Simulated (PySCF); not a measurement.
**Vertical excitation energies**

Species: C4H7NO2.
Geometry (GFN2-xTB, Å), atoms numbered from 1 in this order:
```
atom  x, y, z in Å
N1     3.2846   -0.4408    0.5586
C2     2.4843    0.2297    0.0948
C3     1.4367    1.0557   -0.4830
O4     0.1534    0.7177   -0.0182
C5    -0.2868   -0.5671   -0.4258
C6    -1.6816   -0.7781    0.1629
O7    -2.6182    0.1174   -0.3710
H8     1.6056    2.0970   -0.1883
H9     1.4979    0.9748   -1.5822
H10    0.3962   -1.3463   -0.0624
H11   -0.3318   -0.6151   -1.5241
H12   -1.6210   -0.6751    1.2551
H13   -2.0347   -1.7810   -0.0841
H14   -2.2852    1.0108   -0.2229
```

Method: TDDFT wB97X-D/def2-SVPD, vertical, gas phase, core orbitals frozen in the response in PySCF.

```csv
state,E (eV),λ (nm),f,"main configurations (H = HOMO, L = LUMO)"
S1,7.38,168.0,0.0012,H-1→L (84%)
S2,7.53,164.8,0.0008,"H-2→L (34%), H-3→L (20%), H-1→L (9%)"
S3,7.61,162.9,0.010,"H→L (46%), H→L+4 (18%), H→L+3 (18%)"
S4,8.16,151.9,0.0061,"H-4→L (39%), H-2→L+2 (18%), H-3→L+2 (12%)"
S5,8.36,148.4,0.017,"H-1→L+2 (32%), H-1→L+1 (31%), H-4→L+2 (22%)"
S6,8.49,146.1,0.017,"H-4→L+2 (40%), H-1→L+1 (30%)"
S7,8.61,144.0,0.0098,"H→L+3 (59%), H→L (19%)"
S8,8.64,143.5,0.0023,"H-1→L+2 (55%), H-1→L+1 (26%)"
```

Triplets (Tamm–Dancoff): T1 6.49 eV, H-4→L (42%), H-2→L+2 (11%), H-4→L+1 (11%); T2 6.95 eV, H-2→L (29%), H-1→L (16%), H-3→L (16%); T3 7.04 eV, H-1→L (62%).

The lowest singlet comes at 168 nm (712 kJ/mol) in the vacuum ultraviolet; it is very weak; its leading configuration is HOMO-1→LUMO (84%). The largest oscillator strength of a single state is 0.017. Löwdin shares by element: HOMO oxygen 63% or more, carbon 22% or more, hydrogen 7% or more; LUMO carbon 36% or more, nitrogen 22%, oxygen 13% or more (atoms not listed hold the other 29%). Weighted by f, the mean energy of these states is 8.27 eV. The oscillator strengths of these states sum to 0.064; summed over the whole spectrum of an exact calculation they would give the number of electrons, 54 (Thomas–Reiche–Kuhn). The listed states span 1.26 eV, and the widest gap between neighbours is 0.55 eV (S3 to S4). Singlets were solved by full linear response, triplets in the Tamm–Dancoff approximation.

One conformer stands for the species.

Timing: the TDDFT wB97X-D/def2-SVPD run behind this (14 atoms in its input) needed 62 s on one thread of Arm Neoverse N1, with a peak memory of 0.85 GiB. The host was shared with other jobs.
